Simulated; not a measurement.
The radon ion Rn66+, 20 electrons, occupied as [Ar] 3d2.

All-electron calculation, scalar-relativistic Kohn-Sham, PBE, spin-unpolarised, spherical densities, point nucleus. Program: a radial shooting solver on a logarithmic mesh with Libxc functionals.

Energy parts (eV):
part                       energy
total                  -510636.94
kinetic                 602791.33
electron-nucleus      -1163145.54
Hartree                  55945.66
exchange-correlation     -6228.39

Orbitals (lengths in bohr, moments of r in powers of bohr; r(max) is where P^2 peaks):
orbital,occ.,eigenvalue (eV),<r>,<1/r>,<r^2>,r(max)
1s,2,-103822.3,0.01503,109.5,0.0003146,0.009114
2s,2,-23005.89,0.06280,25.92,0.004679,0.05322
2p,6,-20286.17,0.05751,22.32,0.004040,0.04472
3s,2,-8870.931,0.1548,10.16,0.02736,0.1459
3p,6,-8085.397,0.1552,9.134,0.02787,0.1457
3d,2,-7457.570,0.1383,8.544,0.02209,0.1168

The highest occupied level is 3d at -7457.6 eV. The density falls to 0.001 e/bohr^3 at r = 0.51 bohr. For comparison, the ionisation energy in NIST's Atomic Spectra Database is 7630 eV (theoretical). In exact Kohn-Sham theory the highest level is minus the ionisation energy, but local and semilocal functionals leave it too shallow, through self-interaction and a potential that decays too fast; potentials with the right tail come closer.

Beside tabulated values, note that spin-unpolarised runs miss the spin-polarisation part of the exchange energy of open shells, and scalar-relativistic runs lack spin-orbit coupling.

The run behind this took 0.11 s of wall time on one thread (processor not recorded).
